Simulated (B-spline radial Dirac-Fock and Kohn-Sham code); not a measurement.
# Subshell cross sections of Fl, photon energy 62.7 eV

System: the Fl atom, configuration [Rn] 5f14 6d10 7s2 7p2 (predicted ground configuration).

Input file task.json (cfg lists n, l and occupation; rrms is the nuclear radius in fm):

```json
{"items": [{
  "Z": 114,
  "q": 0,
  "cfg": [[1, 0, 2], [2, 0, 2], [2, 1, 6], [3, 0, 2], [3, 1, 6], [3, 2, 10], [4, 0, 2], [4, 1, 6], [4, 2, 10], [4, 3, 14], [5, 0, 2], [5, 1, 6], [5, 2, 10], [5, 3, 14], [6, 0, 2], [6, 1, 6], [6, 2, 10], [7, 0, 2], [7, 1, 2]],
  "A": 290,
  "rrms": 6.1036,
  "do": ["binding", "quiet", "photo"],
  "hv": [34.9, 48.7, 51.4, 62.7, 79.9, 108.0, 273.0, 816.0, 887.0, 1260.0, 1270.0, 1620.0, 3620.0, 3730.0, 3860.0, 5090.0, 6830.0, 9670.0, 46800.0, 68100.0, 89600.0, 92000.0, 147000.0]
}]}
```

Run with: `python xray_run.py task.json out`

The computed values come from an atomic code on a B-spline grid: Dirac-Hartree-Slater photoionisation with all multipoles and Dirac-Fock thresholds. The asymmetry parameter β is from the dipole term alone. Kinetic energies are from the vacuum level. Open shells are spread statistically over j, without multiplet splitting.

| subshell | electrons | binding (eV) | kinetic (eV) | σ (kb) | β |
| --- | --- | --- | --- | --- | --- |
| 6d3/2 | 4 | 23.42 | 39.28 | 6220 | 0.70 |
| 6d5/2 | 6 | 19.32 | 43.38 | 6840 | 1.23 |
| 7s | 2 | 18.47 | 44.23 | 272 | 0.09 |
| 7p1/2 | 0.67 | 9.33 | 53.37 | 211 | 1.84 |
| 7p3/2 | 1.33 | 4.67 | 58.03 | 38.9 | 1.61 |

Branching ratios of the spin-orbit partners (statistical value in brackets): 6d 1.10 (1.50), 7p 0.18 (2.00).

At such low photon energies correlation between channels can change these cross sections by tens of per cent.

Run: 7.8 s of CPU time on 1 thread of Intel(R) Xeon(R) 6975P-C (shared host), peak memory 0.52 GiB.
